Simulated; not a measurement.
Program: an electronic-structure code. Geometries: PBE0-D4/def2-TZVP. ΔE: electronic, gas phase. CCSD(T)/CBS adds triple-zeta CCSD(T) − MP2 to the extrapolated MP2 energy (def2 sets, frozen cores). This one scheme is used for every species. DFT in def2-TZVPP. Scalar relativity is left out up to krypton.

`B[CH]([SiH3])[ZnH]` + CH₃OH → `C[O][ZnH]` + `BC[SiH3]`  (ligand exchange at a Zn–C bond)

CCSD(T)/CBS gives -0.07 eV.

Question: Another level gave -0.05 eV. Which?
A. HF/def2-TZVPP
B. CCSD(T)/def2-TZVPP
C. B2PLYP/def2-TZVPP
D. r2SCAN-D4/def2-TZVPP

Answer: B. CCSD(T)/def2-TZVPP -0.05, HF/def2-TZVPP -0.25, r2SCAN-D4 -0.12, B2PLYP -0.17 eV.

Largest T1 diagnostic among the species: 0.017.

The D4 term adds +0.06 eV with B3LYP and +0.03 eV with PBE0; it sums over pairs of atoms, weighted by their polarisabilities, and B3LYP, whose exchange is more repulsive, gets the larger term. In def2-TZVPP, CCSD(T) changes the Hartree–Fock value by +0.20 eV (the triples alone add +0.04 eV) and MP2 changes it by +0.22 eV.

B3LYP here is the variant with VWN-RPA as its local correlation; programs differ in this.

CCSD(T)/CBS has its own doubt, a few kJ/mol, so smaller differences from it don't rank the levels.

Wall times of runs on species here (6 to 11 atoms): PBE0-D4/def2-TZVPP single point (4 runs), 1.2 to 3.4 s each on 2 to 4 threads; PBE0-D4/def2-TZVP vibrational analysis (3 runs), 29 to 96 s each on 2 threads. They ran on various AMD EPYC and Arm Neoverse processors (where recorded). Some hosts were shared, and the program was a development build.
